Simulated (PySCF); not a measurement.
The numbers are results of B3LYP-D3(BJ)/def2-TZVP // PBE0-D3(BJ)/def2-SVP run with PySCF, not measurements. Isolated molecules, 0 K electronic values unless said otherwise. One relaxed conformer stands for a flexible species; it need not be the lowest. B3LYP has the VWN-RPA correlation part, as in Gaussian. 

Reference species (SMILES): `C[O][Ge]([Cl])([Cl])[O]C` (C–O–Ge–Cl torsion 58°, Cl–Ge–O–C torsion 58°) (neutral, multiplicity 1).

```yaml
HOMO: -8.37 eV
S1 oscillator strength: 0.006
HOMO–LUMO gap: 7.04 eV
```

After one change: the HOMO decreases by 0.99 eV; the S1 oscillator strength is nearly the same; the HOMO–LUMO gap drops by 0.34 eV.

Name the change that produced these shifts. The new species is one of these.
(A) `C[O][Ge]([Cl])([Cl])[Cl]`
(B) `C[O][Ge]([Cl])([O]C)[O]C`
(C) `[Cl][Ge]([Cl])([Cl])[Cl]`

C, `[Cl][Ge]([Cl])([Cl])[Cl]`
